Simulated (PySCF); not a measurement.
## Exercise with solution: dipole moment from atomic charges

Ga(H)(OH)2(SH2) (GaH5O2S), SMILES S.[OH][GaH][OH] (of its parts, which are bonded in the computed structure), neutral, multiplicity 1. Atoms are numbered in the order given.

```xyz
9

Ga     0.7041     0.1965    -0.2252
H      1.8526    -0.7985    -0.5576
O      0.6056     1.2656     1.2305
H      1.2988     1.1189     1.8858
O     -0.4118     0.8168    -1.5157
H     -0.7269     1.7081    -1.3145
S     -1.3928    -1.4723     0.5195
H     -1.6623    -0.5164     1.4398
H     -1.8543    -0.7059    -0.5028
```
Charge 0, spin multiplicity 1.

Geometry: B3LYP-D3(BJ)/def2-SVP. The structure was generated by enumeration; whether it is a known compound was not checked. The values are those of a single conformer.

Charges (e) from PBE/def2-TZVP run with PySCF:

| atom | IAO | Mulliken |
|---|---|---|
| Ga1 | 0.779 | 0.411 |
| H2 | -0.142 | -0.069 |
| O3 | -0.764 | -0.534 |
| H4 | 0.350 | 0.296 |
| O5 | -0.768 | -0.559 |
| H6 | 0.347 | 0.306 |
| S7 | -0.085 | -0.272 |
| H8 | 0.133 | 0.203 |
| H9 | 0.149 | 0.220 |

The dipole moment of the full density is 1.76 D.

Problem. What dipole moment does each set of point charges give, and which comes closer to that of the density?

Solution. 
μ = Σ q r, and 1 e Å = 4.8032 D.
IAO: Σ q r = (-0.038, -0.392, 0.404) e Å, |μ| = 2.71 D.
Mulliken: Σ q r = (-0.136, -0.002, 0.332) e Å, |μ| = 1.73 D.
Mulliken comes closer in size. Point charges leave out the atoms' own dipoles (lone pairs, polarised bonds); fits to the potential absorb them, partitions of the density don't.
